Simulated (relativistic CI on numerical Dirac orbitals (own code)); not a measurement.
Bk¹³⁺: computed level list

Method of calculation: Dirac-Coulomb-Breit CI, KLI orbitals optimised for each configuration, QED by a radiative potential, unscaled Slater integrals (own radial code, finite nucleus).

CI space (outside the closed core [Xe] 4f14 5d10): 5f2.6s2.6p2, 5f.6s2.6p3, 5f3.6s2.6p, 5f2.6s.6p3, 5f2.6s2.6p.6d, 5f4.6s.6p, 5f.6s.6p4, 5f3.6s.6p2, 5f3.6s2.6d, 6s2.6p3.6d, 5f.6s2.6p2.6d, 5f2.6s2.6p.6f, 5f3.6s2.7s, 6s2.6p3.7s, 5f.6s2.6p2.5g, 5f3.6p3, 5f2.6s2.6p.7s, 5f.6s2.6p2.7s, 6s2.6p3.5g, 6s2.6p3.6g, 6s2.6p4, 6s.6p5, 5f4.6s2, 5f5.6s, 5f2.6p4, 5f.6p5, 5f.6p4.6d, 6s2.6p2.6d2, 6s.6p3.6d2, 6s2.6p.6d3, 6s2.6p3.7p, 6s.6p4.7p, 6s2.6p3.6f, 6s.6p4.6f, 6s2.6p2.6d.7s, 6s.6p3.6d.7s, 6s2.6p.6d2.7s, 5f.6s2.6p.7s2, 5f.6s2.6d.7s2, 6s2.6p.6d.7s2, 6s2.6p2.7s2, 6s.6p3.7s2. Double excitations out of closed p, d and f shells are left out; levels of such configurations are missing from the list, as are those of other unlisted configurations, and high levels can miss mixing partners. Some configurations lack a partner that the ground configuration has and come out too high, among them 5f.6s2.6p2.5g, 5f.6s2.6p2.7s.

| No. | Configuration | Term | J | E (cm⁻¹) | % | Landé g | Lifetime (s) |
| --- | --- | --- | --- | --- | --- | --- | --- |
| 1 | 5f2(3H).6p2(1S) | 3H | 4 | 0.0 | 38 | 0.821 |  |
| 2 | 5f2(3F).6p2(1S) | 3F | 2 | 7628.6 | 40 | 0.731 | 3.24e+03 |
| 3 | 5f2(3H).6p2(1S) | 3H | 5 | 18496.1 | 29 | 1.031 | 6.27e-03 |
| 4 | 5f2(3F).6p2(1S) | 3F | 3 | 23951.9 | 29 | 1.083 | 9.92e-03 |
| 5 | 5f2(3F).6p2(1S) | 3F | 4 | 24191.6 | 25 | 1.085 | 1.83e-02 |
| 6 | 5f2(3H).6p2(1S) | 3H | 6 | 32922.2 | 33 | 1.138 | 1.66e-02 |
| 7 | 5f2(3P).6p2(1S) | 3P | 0 | 35427.3 | 55 |  | 1.42e+00 |
| 8 | 5f2(3P).6p2(1S) | 3P | 2 | 37485.1 | 20 | 1.168 | 6.81e-03 |
| 9 | 5f2(3P).6p2(1S) | 3P | 1 | 43222.5 | 33 | 1.518 | 3.28e-02 |
| 10 | 5f2(3F).6p2(1S) | 3F | 4 | 44889.0 | 26 | 1.137 | 4.30e-03 |
| 11 | 5f2(1I).6p2(1S) | 1I | 6 | 50704.2 | 23 | 1.029 | 5.32e-03 |
| 12 | 5f2(3P).6p2(1S) | 3P | 2 | 59481.9 | 22 | 1.255 | 3.91e-03 |
| 13 | 5f3(4I°).6p | 5K | 5 | 65385.0 | 54 | 0.763 | 3.26e-02 |
| 14 | 5f3(4I°).6p | 3H | 4 | 80948.7 | 44 | 0.758 | 6.85e-03 |
| 15 | 5f3(4I°).6p | 5K | 6 | 82089.2 | 55 | 0.945 | 5.65e-03 |
| 16 | 5f3(4I°).6p | 5I | 5 | 86646.8 | 25 | 0.977 | 1.10e-02 |
| 17 | 5f3(4F°).6p | 5G | 2 | 86875.9 | 41 | 0.627 | 8.16e-03 |
| 18 | 5f2(1S).6p2(3P) | 3P | 0 | 89493.2 | 57 |  | 1.80e-03 |
| 19 | 5f3(4F°).6p | 3D | 1 | 93024.3 | 41 | 0.599 | 3.93e-03 |
| 20 | 5f3(4I°).6p | 5K | 7 | 94021.2 | 33 | 1.049 | 1.20e-02 |
| 21 | 5f3(4F°).6p | 5G | 3 | 95115.0 | 38 | 0.939 | 3.25e-03 |
| 22 | 5f3(4G°).6p | 5H | 3 | 96170.1 | 29 | 0.815 | 4.06e-03 |
| 23 | 5f3(2G°).6p | 3H | 4 | 96553.7 | 31 | 1.009 | 4.56e-03 |
| 24 | 5f3(4F°).6p | 3D | 2 | 97725.7 | 21 | 1.004 | 4.68e-03 |
| 25 | 5f3(4I°).6p | 3H | 5 | 98993.0 | 23 | 0.990 | 2.85e-03 |
| 26 | 5f3(4G°).6p | 5H | 3 | 99764.3 | 26 | 0.836 | 7.54e-03 |
| 27 | 5f3(4I°).6p | 5H | 6 | 100029.4 | 36 | 1.128 | 5.33e-03 |
| 28 | 5f3(4S°).6p | 5P | 1 | 101437.6 | 43 | 1.604 | 2.48e-03 |
| 29 | 5f.6s2.6p3 | 3F | 2 | 103479.0 | 15 | 0.976 | 5.54e-03 |
| 30 | 5f3(4I°).6p | 3K | 8 | 103611.4 | 35 | 1.094 | 4.39e-02 |
| 31 | 5f3(4G°).6p | 3F | 2 | 105621.0 | 40 | 0.772 | 6.23e-03 |
| 32 | 5f3(2G°).6p | 3H | 4 | 105923.6 | 17 | 1.023 | 4.21e-03 |
| 33 | 5f3(2P°).6p | 3D | 1 | 106610.1 | 27 | 0.858 | 4.10e-03 |
| 34 | 5f3.6s2.6p | 3F | 3 | 106713.1 | 22 | 1.185 | 5.22e-03 |
| 35 | 5f3(4F°).6p | 5G | 4 | 107413.6 | 27 | 1.053 | 3.18e-03 |
| 36 | 5f3(4I°).6p | 5H | 7 | 109609.5 | 44 | 1.175 | 8.87e-03 |
| 37 | 5f3(2H°).6p | 3G | 5 | 110277.4 | 34 | 1.156 | 1.69e-03 |
| 38 | 5f3(4F°).6p | 5D | 4 | 110723.9 | 21 | 1.209 | 3.05e-03 |
| 39 | 5f3(4S°).6p | 5P | 2 | 111163.1 | 23 | 1.277 | 3.99e-03 |
| 40 | 5f3.6s2.6p | 3F | 3 | 113122.2 | 23 | 1.018 | 3.02e-03 |
| 41 | 5f3(2K°).6p | 3L | 7 | 113137.3 | 44 | 0.983 | 2.72e-03 |
| 42 | 5f3(2H°).6p | 3H | 4 | 114716.2 | 17 | 1.071 | 2.19e-03 |
| 43 | 5f3(4F°).6p | 3G | 5 | 115055.3 | 24 | 1.124 | 3.61e-03 |
| 44 | 5f3(2K°).6p | 3I | 6 | 116977.9 | 27 | 0.985 | 3.87e-03 |
| 45 | 5f3(4G°).6p | 5F | 3 | 117186.2 | 20 | 1.138 | 2.53e-03 |

Energies count from the lowest computed level; lifetimes are radiative, by E1, M1, E2, M2, E3 decay to levels of this space only. Percentages are summed over parent terms; the parents shown are those of the largest component, closed shells are left out there.

The mean weight of the leading LS term, summed over parents, in these 45 levels is 32 %, and that of the leading jj configuration (from the same eigenvectors) 68 %, so jj coupling describes them better and the LS labels are nominal.

At this charge transitions that keep the count of f electrons are usually good to a few per cent. Terms inside the open d or f shell come out 10 to 20 % too wide with unscaled integrals. Levels and lines within the n = 5 or 6 shells can be off by up to 10 % or somewhat more, and those that change n by about 2 %, since core polarisation is missing. Levels that differ in their count of f electrons can be misplaced by several ten thousand cm⁻¹, since the correlation energy of f electrons is missing or only estimated; rates across such gaps can be off by orders of magnitude.

LS names give the leading component of a level, which can be under half, so a name can repeat, a term be missing and a line seem to break the LS rules.

Time and hardware: the calculation behind this took 12 s of wall time on one thread of Arm Neoverse V2. The host was shared, so the time is rough.
